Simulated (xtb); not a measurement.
1,2,2-trisilylethylsilane (C2H14Si4), SMILES [SiH3]C([SiH3])C([SiH3])[SiH3]. All values are semi-empirical tight-binding results from xtb (GFN2-xTB unless named), good for trends rather than for accurate numbers. Geometry optimised at GFN2-xTB. The values are those of a single conformer.

```yaml
point_group_as_xtb_finds_it: C2
orbital_gap: 4.64 eV
dipole_moment: 0.27 D
zero_point_energy: 81.5 kcal/mol
G − E(el) at 298.15 K (modified RRHO): 58.3 kcal/mol
static polarisability (D4 model): 142.1 bohr³
solvation energy, GFN2-xTB/ALPB(water): 0.8 kcal/mol
solvation energy, GFN2-xTB/ALPB(methanol): -3.4 kcal/mol
```
